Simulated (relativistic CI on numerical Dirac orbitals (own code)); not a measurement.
Energy levels of Cn60+

These numbers are calculated, not measured: Dirac-Coulomb-Breit CI, orbitals from a KLI potential per configuration, QED by a radiative potential, unscaled Slater integrals (own radial code, finite nucleus).

Configuration list (outside the closed core [Ar] 3d10 4p6 4d10): 4s2.4f6, 4s2.4f5.5s, 4s2.4f4.5s2, 4s.4f7, 4s2.4f5.6s, 4f8, 4f6.5s2. Levels of other configurations are missing.

The lowest level is 4s2.4f6 3P_0, with 47 % of that term; Hund's rules for 4s2.4f6 give 7F with J = 0, of which the calculation keeps J, while another term leads.

| No. | Configuration | Term | J | E (eV) | % | Next component (%) | Lifetime (s) |
| --- | --- | --- | --- | --- | --- | --- | --- |
| 1 | 4s2.4f6 | 3P | 0 | 0.000 | 47 | 36 5D |  |
| 2 | 4s2.4f6 | 5D | 1 | 36.748 | 55 | 23 3P | 1.09e-06 |
| 3 | 4s2.4f6 | 3H | 6 | 46.826 | 21 | 21 3K |  |
| 4 | 4s2.4f6 | 5D | 2 | 47.850 | 20 | 16 3F | 6.81e-05 |
| 5 | 4s2.4f6 | 3F | 3 | 51.791 | 19 | 15 3G | 1.69e-03 |
| 6 | 4s2.4f6 | 3G | 4 | 54.882 | 16 | 16 3H | 3.95e-03 |
| 7 | 4s2.4f6 | 3H | 5 | 55.282 | 18 | 17 3I | 4.38e-04 |
| 8 | 4s2.4f6 | 7F | 0 | 77.284 | 52 | 19 3P | 4.47e-07 |
| 9 | 4s2.4f6 | 5D | 2 | 78.291 | 34 | 31 7F | 6.15e-07 |
| 10 | 4s2.4f6 | 5G | 6 | 82.604 | 28 | 22 5L | 1.14e-06 |
| 11 | 4s2.4f6 | 7F | 3 | 83.916 | 35 | 17 3G | 1.20e-06 |
| 12 | 4s2.4f6 | 3K | 7 | 86.283 | 30 | 26 5L | 1.66e-06 |
| 13 | 4s2.4f6 | 7F | 1 | 86.997 | 24 | 19 3P | 1.00e-06 |
| 14 | 4s2.4f6 | 7F | 4 | 87.131 | 28 | 21 3H | 1.45e-06 |
| 15 | 4s2.4f6 | 3I | 5 | 87.772 | 21 | 21 5G | 1.57e-06 |
| 16 | 4s2.4f6 | 3M | 10 | 88.627 | 32 | 24 1N |  |
| 17 | 4s2.4f6 | 3I | 5 | 89.712 | 21 | 15 3H | 1.30e-06 |
| 18 | 4s2.4f6 | 1L | 8 | 90.510 | 26 | 25 3K | 2.26e-03 |
| 19 | 4s2.4f6 | 3F | 2 | 90.817 | 24 | 23 5D | 2.04e-06 |
| 20 | 4s2.4f6 | 3F | 3 | 92.650 | 22 | 15 5H | 3.59e-06 |
| 21 | 4s2.4f6 | 5H | 4 | 92.950 | 17 | 15 3F | 5.11e-06 |
| 22 | 4s2.4f6 | 3M | 9 | 93.640 | 29 | 22 3L | 1.50e-03 |
| 23 | 4s2.4f6 | 5G | 2 | 93.701 | 25 | 18 3P | 9.41e-07 |
| 24 | 4s2.4f6 | 3H | 6 | 94.542 | 23 | 21 1I | 1.74e-05 |
| 25 | 4s2.4f6 | 3G | 4 | 95.025 | 25 | 17 1G | 4.95e-06 |
| 26 | 4s2.4f6 | 3H | 5 | 95.908 | 27 | 18 5H | 2.49e-06 |
| 27 | 4s2.4f6 | 5G | 3 | 96.376 | 20 | 19 5H | 1.06e-06 |
| 28 | 4s2.4f6 | 3I | 6 | 96.400 | 31 | 22 3H | 4.35e-06 |
| 29 | 4s2.4f6 | 3K | 7 | 97.151 | 28 | 22 3L | 5.13e-05 |
| 30 | 4s2.4f6 | 3L | 8 | 97.551 | 30 | 21 3M | 3.52e-04 |
| 31 | 4s2.4f6 | 5I | 6 | 97.638 | 19 | 18 3I | 3.20e-06 |
| 32 | 4s2.4f6 | 3H | 4 | 99.832 | 27 | 19 3G | 1.42e-06 |
| 33 | 4s2.4f6 | 3I | 7 | 102.405 | 24 | 17 3K | 1.21e-04 |
| 34 | 4s2.4f6 | 3H | 5 | 102.833 | 28 | 19 3I | 7.12e-06 |
| 35 | 4s2.4f6 | 5G | 2 | 103.809 | 23 | 22 3F | 7.80e-06 |
| 36 | 4s2.4f6 | 3F | 3 | 104.413 | 27 | 16 3G | 1.64e-05 |
| 37 | 4s2.4f6 | 5D | 0 | 104.757 | 46 | 41 3P | 5.98e-06 |
| 38 | 4s2.4f6 | 3K | 8 | 106.042 | 39 | 18 5I | 1.20e-04 |
| 39 | 4s2.4f6 | 3F | 4 | 106.313 | 29 | 17 3G | 1.26e-05 |
| 40 | 4s2.4f6 | 3F | 4 | 107.167 | 30 | 18 3H | 2.34e-06 |
| 41 | 4s2.4f6 | 3G | 5 | 108.059 | 25 | 17 1H | 8.15e-06 |
| 42 | 4s2.4f6 | 3K | 6 | 110.133 | 28 | 22 3I | 1.48e-05 |
| 43 | 4s2.4f6 | 3P | 1 | 112.069 | 37 | 27 3D | 1.57e-05 |
| 44 | 4s2.4f6 | 3F | 2 | 113.463 | 32 | 19 3D | 1.71e-05 |
| 45 | 4s2.4f6 | 3F | 3 | 117.546 | 25 | 22 3D | 1.41e-05 |
| 46 | 4s2.4f6 | 3H | 4 | 119.999 | 39 | 17 1G | 1.15e-05 |
| 47 | 4s2.4f6 | 7F | 3 | 122.207 | 26 | 20 3F | 4.50e-07 |
| 48 | 4s2.4f6 | 7F | 1 | 122.633 | 39 | 23 3P | 3.41e-07 |
| 49 | 4s2.4f6 | 7F | 6 | 122.635 | 28 | 21 5L | 6.30e-07 |
| 50 | 4s2.4f6 | 3H | 6 | 124.010 | 34 | 29 5G | 3.69e-06 |
| 51 | 4s2.4f6 | 7F | 4 | 124.833 | 35 | 16 3H | 6.48e-07 |
| 52 | 4s2.4f6 | 7F | 5 | 125.727 | 36 | 15 3I | 6.84e-07 |
| 53 | 4s2.4f6 | 3F | 2 | 125.848 | 32 | 21 1D | 5.26e-06 |
| 54 | 4s2.4f6 | 3O | 10 | 126.782 | 40 | 37 5L | 1.40e-06 |
| 55 | 4s2.4f6 | 5L | 7 | 126.918 | 35 | 28 5H | 8.71e-07 |
| 56 | 4s2.4f6 | 3F | 4 | 127.121 | 34 | 20 3G | 8.21e-06 |
| 57 | 4s2.4f6 | 7F | 2 | 127.727 | 23 | 23 5G | 5.50e-07 |
| 58 | 4s2.4f6 | 5L | 8 | 128.030 | 47 | 22 3K | 1.03e-06 |
| 59 | 4s2.4f6 | 5L | 9 | 128.541 | 45 | 27 3M | 1.82e-06 |
| 60 | 4s2.4f6 | 3O | 11 | 129.812 | 62 | 38 3N | 3.28e-06 |
| 61 | 4s2.4f6 | 5D | 3 | 130.167 | 31 | 30 5H | 7.53e-07 |
| 62 | 4s2.4f6 | 1Q | 12 | 130.423 | 51 | 49 3O | 1.19e-01 |
| 63 | 4s2.4f6 | 5H | 6 | 131.226 | 29 | 25 5I | 1.01e-06 |
| 64 | 4s2.4f6 | 3I | 5 | 131.386 | 25 | 18 5F | 7.03e-07 |
| 65 | 4s2.4f6 | 5I | 4 | 131.432 | 30 | 22 3F | 8.19e-07 |
| 66 | 4s2.4f6 | 5H | 5 | 131.938 | 27 | 24 3H | 8.91e-07 |
| 67 | 4s2.4f6 | 3P | 0 | 132.316 | 33 | 26 5D | 6.62e-07 |
| 68 | 4s2.4f6 | 3M | 8 | 132.358 | 33 | 29 3K | 1.54e-06 |
| 69 | 4s2.4f6 | 3K | 7 | 133.019 | 43 | 25 5I | 1.51e-06 |
| 70 | 4s2.4f6 | 3N | 9 | 133.059 | 32 | 29 5K | 1.15e-06 |

Energies count from the lowest computed level; lifetimes are radiative, by E1, M1, E2, M2 decay to levels of this space only; some are left blank where a channel outside the calculation adds to the decay or the decay crosses a small, uncertain gap.

The mean weight of the leading LS term, summed over parents, in these 70 levels is 31 %, and that of the leading jj configuration (from the same eigenvectors) 94 %, so jj coupling describes them better and the LS labels are nominal.

At this charge energies of transitions that change n are usually good to better than 1 %, and those within a shell (Δn = 0) to a few per cent.

LS names give the leading component of a level, which can be under half, so a name can repeat, a term be missing and a line seem to break the LS rules.

Time and hardware: the calculation behind this needed 1.1 s (wall time) on one thread (processor not recorded).
